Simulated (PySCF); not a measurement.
Identify the compound

An unknown has the formula C$_{6}$H$_{10}$OSi. Its calculated NMR data are:

¹H NMR (600 MHz, computed): δ 7.92 (m, 2H), 4.56 (m, 1H), 4.39 (m, 1H), 4.04 (m, 1H), 4.01 (m, 1H), 1.83 (m, 2H), 1.74 (m, 2H).

¹³C{¹H} NMR (computed): δ 130.5 (CH), 73.3 (CH), 49.2 (CH), 20.7 (CH2).

All values are calculated (PySCF): σ from GIAO-PBE0/pcSseg-1, GFN2-xTB structure. No solvent, relativity neglected, single conformer, rapidly exchanging positions averaged.

Shifts are taken against calculated references (same method and geometry level): TMS for ¹H (σref 31.72), ¹³C (σref 186.93).

Which candidate is it?
A. C[SiH2]c1ccc(C)o1
B. C1=CC1OC1C[SiH2]C1
C. CO[Si]1(C)C=CC=C1
D. COC1=CC(C)=C[SiH2]1
E. C#CC(=O)C(C)(C)[SiH3]
F. C=C[C@@H]1OC=C[Si@H]1C

Answers

B. 

- The formula gives 3 degrees of unsaturation (2 rings in the answer).
- 4 carbon signals for 6 carbons: some carbons are equivalent by symmetry or fast rotation.
- Carbon types of the structure: 4 × CH, 2 × CH2, leaving 2 H on heteroatoms.
- δC 130.5: alkene CH; an sp2 carbon of a C=C bond.
- δC 73.3: sp3 CH bonded to O; deshielded by the electronegative neighbour.
- δC 49.2: three-membered-ring carbon; pulled downfield by the heteroatom.
- δH 7.92: hydrogen on an alkene CH; attached to an sp2 carbon and in the plane of the double bond.
- δH 4.04: hydrogen on an sp3 CH bonded to O; its carbon carries O, which withdraws density.

The others: CO[Si]1(C)C=CC=C1 would give 4 signals for carbon-bound and other non-exchanging H, not 7; C[SiH2]c1ccc(C)o1 would give 6 carbon signals, not 4; COC1=CC(C)=C[SiH2]1 would give 6 carbon signals, not 4; C=C[C@@H]1OC=C[Si@H]1C would give 6 carbon signals, not 4; C#CC(=O)C(C)(C)[SiH3] would give 5 carbon signals, not 4.

Shifts are as computed. Against solution values, carbons near 30 ppm lie about +3 ppm off and those near 130 ppm about +5 ppm. Of 1211 compounds with measured shifts, 218 miss one by over three times the rms of a fit or turn the order of signals round; such compounds aren't used in these exercises. No couplings were computed; multiplicities are counted from neighbouring protons, with m where these are inequivalent, close in shift, in a saturated or five-membered ring or joined by F or P, and br s for small geminal =CH2 splittings.

Run times: 6 timed runs behind this (PBE0/pcSseg-1 NMR shielding; inputs of 18 atoms) needed 23 to 60 s of wall time each (median 37 s), on one thread of various AMD EPYC, Arm Neoverse and Intel Xeon processors. The hosts were shared with other jobs, which can slow a run.
